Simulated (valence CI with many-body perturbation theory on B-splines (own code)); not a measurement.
No⁶³⁺ in brief

Level of theory: valence CI with perturbative core correlation (CI+MBPT): three valence electrons over a frozen Dirac-Fock core [Kr], radial functions for each j: 9 s, 9 p, 10 d, 8 f, 5 g, 3 h, 1 i, with the one-electron correlation potential Σ1 (screened to all orders), the two-electron term Σ2, the three-electron term Σ3, Breit, model QED; selected single and double excitations, second order for the rest (own B-spline code, finite nucleus).

The last digits are not significant, and no measured levels were compared; by estimate large intervals hold to a few tenths of a per cent, small ones and those within an open d or f shell to about a per cent. The list stops below the first excitations out of the core. Only levels of the ground parity were solved; by the run's estimate the other parity begins above the list, which can be wrong where configurations are misplaced.

Levels are named by their leading jj configuration (3d3/2^4 stands for four electrons in 3d with j = 3/2), which in mixed levels can hold well under half, so a name can repeat and another be missing.

Rates and lifetimes use the calculated energies. Strong lines usually hold to 10 to 20 %, long lifetimes can be off by a factor of two.

(1) What is the ground level?

(2) How well does LS coupling describe the low levels?

(3) What is the ionisation energy?

Results:

(1) (4d3/2^3) J=3/2, composition 43 % 4d3 2D + 38 % 4d3 4F + 13 % 4d3 2P, g = 0.759.

(2) Among the lowest 15 levels the leading LS term, summed over configurations, holds 57 % on average. For single configurations the figures are 57 % in LS and 100 % in jj coupling. Terms mix most in the J = 3/2 level at 789510 cm⁻¹, where the leading one holds 38 %.

(3) 4321.7 eV; NIST lists 4320 ± 19 eV (theoretical).

Timing: the run behind this took 59 s on one thread of Arm Neoverse V1. The host was shared, so the time is rough.
